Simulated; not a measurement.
Computed with an electronic-structure code on PBE0-D4/def2-TZVP structures; ΔE is electronic, products minus reactants. CBS: MP2 limit from def2 TZ/QZ plus the TZ coupled-cluster correction, frozen cores. This one scheme is used for every species. DFT in def2-TZVPP. B3LYP here is the variant with VWN-RPA as its local correlation; programs differ in this. def2 core potentials past Kr. For Br, Hf outer-core shells are correlated without core-valence functions, which leaves a few kJ/mol of doubt a bond. Scalar relativity is left out up to krypton. Each species was taken in one conformer, which may not be the lowest.

Reaction (redistribution): `[CH3][Hf]([F])([F])[Br]` + `[CH3][AlH][SH]` → `[CH3][Hf]([CH3])([F])[F]` + `[SH][AlH][Br]`

`[CH3][Hf]([F])([F])[Br]`:

Cartesian coordinates in Å:
```
C -0.151 -0.668 -0.943
Hf 0.157 0.488 0.892
F -1.094 -0.204 2.133
F 1.934 0.114 1.426
Br -0.229 2.895 0.318
H -1.168 -0.533 -1.326
H 0.003 -1.740 -0.772
H 0.547 -0.352 -1.727
```

`[CH3][AlH][SH]`:

Z-matrix (Å, degrees):
```
C
Al 1 1.943
H 1 1.092 2 112.5
H 1 1.095 2 110.7 3 120.9
H 1 1.095 2 110.8 3 -121.0
S 2 2.188 1 118.2 3 -0.6
H 2 1.585 1 124.4 3 179.4
H 6 1.344 2 93.8 1 -180.0
```

`[CH3][Hf]([CH3])([F])[F]`:

Cartesian coordinates in Å:
```
C 1.295 -1.142 0.511
Hf 0.460 0.797 -0.135
C -1.704 0.434 -0.391
F 0.713 2.073 1.256
F 1.211 1.263 -1.823
H 1.145 -1.910 -0.258
H 2.370 -1.097 0.720
H 0.801 -1.492 1.425
H -1.879 -0.377 -1.108
H -2.245 1.314 -0.756
H -2.166 0.137 0.558
```

`[SH][AlH][Br]`:

```xyz
5

S    -0.967    0.592    1.281
Al    0.472   -0.434    0.020
Br    0.506    0.031   -2.185
H    -1.479    1.291    0.252
H     1.468   -1.479    0.632
```

Is it downhill or uphill in electronic energy at CCSD(T)/CBS, and by how much? (Estimate.)

The calculation gave: Uphill: ΔE = +0.46 eV.

What do these levels give: LDA (SPW92), BLYP-D4, B3LYP-D4, B2PLYP, PBE, HF/def2-TZVPP? (Best estimate.)

The calculation gave: LDA (SPW92) 0.50, BLYP-D4 0.47, B3LYP-D4 0.48, B2PLYP 0.50, PBE 0.48, HF/def2-TZVPP 0.50 eV.

What do rigid-rotor, harmonic-oscillator terms from PBE0-D4/def2-TZVP frequencies (298.15 K, 1 bar) make of the CCSD(T)/CBS value? (Best estimate.)

The calculation gave: ΔZPE = -0.03 eV, ΔH = +0.43 eV, ΔS = 10 J/(mol·K), ΔG = +0.40 eV. Modes under 50 cm⁻¹ make the entropy rough.

Largest T1 diagnostic among the species: 0.015.

At CCSD(T), def2-SVP lies +0.05 eV from the extrapolated value and def2-TZVPP +0.03 eV. Leaving LDA and LC-ωPBE aside and taking each functional with its dispersion term where it has one, the values, not all of them listed here, spread over 0.06 eV, from revPBE-D4 to B97M-V.

Wall-clock times of runs on species here (5 to 11 atoms): BLYP-D4/def2-TZVPP single point (4 runs), 1.2 to 3.1 s each; PBE-D4/def2-TZVPP single point (4 runs), 1.5 to 3.5 s each; PBE0-D4/def2-TZVPP single point (4 runs), 1.8 to 3.2 s each; CCSD(T)/def2-SVP single point (4 runs), 1.3 to 16 s each; PBE0-D4/def2-TZVP relaxation (4 runs), 25 to 98 s each; CCSD(T)/def2-TZVPP single point (4 runs), 18 s to 4.7 min each. They ran on 2 to 4 threads of AMD EPYC 7B13 or Arm Neoverse V2 (where recorded). Some hosts were shared, so the times are rough. The program was a development build.
